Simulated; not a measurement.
System: sum formula FeOH2, net charge 0, quintet state. The spin state was set by rule; other spins were not relaxed. SMILES: [OH][FeH]

Atoms: Fe1, O2, H3, H4. Bonds: Fe1-O2, Fe1-H3, O2-H4.

Optimised bond lengths (Å) and angles (degrees) at several levels: SVWN5/def2-TZVP with the program; r2SCAN/def2-TZVP with the program; PBE0/def2-TZVP with the program; wB97X-V/def2-TZVP with the program; MP2/def2-TZVP with the program.

```
coordinate  SVWN5/def2-TZVP  r2SCAN/def2-TZVP  PBE0/def2-TZVP  wB97X-V/def2-TZVP  MP2/def2-TZVP
----------  ---------------  ----------------  --------------  -----------------  -------------
Fe1-O2           (withheld)             1.776           1.782              1.782          1.804
Fe1-H3           (withheld)             1.613           1.634              1.636          1.646
O2-H4            (withheld)             0.958           0.954              0.954          0.957
O2-Fe1-H3        (withheld)             173.7           178.9              178.4          177.0
Fe1-O2-H4        (withheld)             136.7           136.2              139.8          134.9
```

Fill in the missing entries.


- Fe1-O2, SVWN5/def2-TZVP: 1.748
- Fe1-H3, SVWN5/def2-TZVP: 1.590
- O2-H4, SVWN5/def2-TZVP: 0.969
- O2-Fe1-H3, SVWN5/def2-TZVP: 160.2
- Fe1-O2-H4, SVWN5/def2-TZVP: 134.7
